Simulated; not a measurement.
Values are calculated unless marked as measured or tabulated.
Hf3+, configuration [Kr] 4d10 4f14 5s2 5p5 5d1 6p1 (not the ground configuration).

Code: a radial shooting solver on a logarithmic mesh with Libxc functionals. Model: Dirac Kohn-Sham, PBE, spin-unpolarised, spherical densities, finite nucleus; open shells fill j = l - 1/2 first; Fermi nuclear charge, rms radius 5.347 fm.

Energy parts (eV):
total: -410687.13
kinetic: 459224.62
electron-nucleus: -1020306.79
Hartree: 158791.83
exchange-correlation: -8396.79

Orbitals (lengths in bohr, moments of r in powers of bohr):
1s1/2: occ. 2; eigenvalue (eV) -65213.53; <r^4> 6.627e-07
2s1/2: occ. 2; eigenvalue (eV) -11174.94; <r^4> 0.0001002
2p1/2: occ. 2; eigenvalue (eV) -10676.50; <r^4> 0.00006068
2p3/2: occ. 4; eigenvalue (eV) -9484.657; <r^4> 0.00008642
3s1/2: occ. 2; eigenvalue (eV) -2572.619; <r^4> 0.003733
3p1/2: occ. 2; eigenvalue (eV) -2351.171; <r^4> 0.003311
3p3/2: occ. 4; eigenvalue (eV) -2095.743; <r^4> 0.004304
3d3/2: occ. 4; eigenvalue (eV) -1720.215; <r^4> 0.002954
3d5/2: occ. 6; eigenvalue (eV) -1664.499; <r^4> 0.003201
4s1/2: occ. 2; eigenvalue (eV) -545.8228; <r^4> 0.08940
4p1/2: occ. 2; eigenvalue (eV) -455.0153; <r^4> 0.09870
4p3/2: occ. 4; eigenvalue (eV) -396.6108; <r^4> 0.1288
4d3/2: occ. 4; eigenvalue (eV) -247.2147; <r^4> 0.1713
4d5/2: occ. 6; eigenvalue (eV) -236.5208; <r^4> 0.1866
5s1/2: occ. 2; eigenvalue (eV) -100.6475; <r^4> 2.925
5p1/2: occ. 2; eigenvalue (eV) -74.3965; <r^4> 4.500
5p3/2: occ. 3; eigenvalue (eV) -66.1226; <r^4> 6.044
4f5/2: occ. 6; eigenvalue (eV) -52.1701; <r^4> 0.7735
4f7/2: occ. 8; eigenvalue (eV) -50.4104; <r^4> 0.8365
5d3/2: occ. 1; eigenvalue (eV) -31.9371; <r^4> 23.63
5d5/2: occ. 0; eigenvalue (eV) -31.1277; <r^4> 25.80
6p1/2: occ. 1; eigenvalue (eV) -22.3939; <r^4> 161.9
6p3/2: occ. 0; eigenvalue (eV) -21.0495; <r^4> 200.3

The highest occupied level is 6p1/2 at -22.394 eV. The configuration is held as typed, so some empty levels lie below it. The electron density at the nucleus is 1.209e+06 e/bohr^3. Summed over all electrons, <r^2> = 41.07 bohr^2, which gives a Langevin (diamagnetic) susceptibility term of -32.5 x 10^-6 cm^3/mol. The density falls to 0.001 e/bohr^3 at r = 4.11 bohr.

The calculation behind this took 0.2 s of wall time on one thread (processor not recorded).
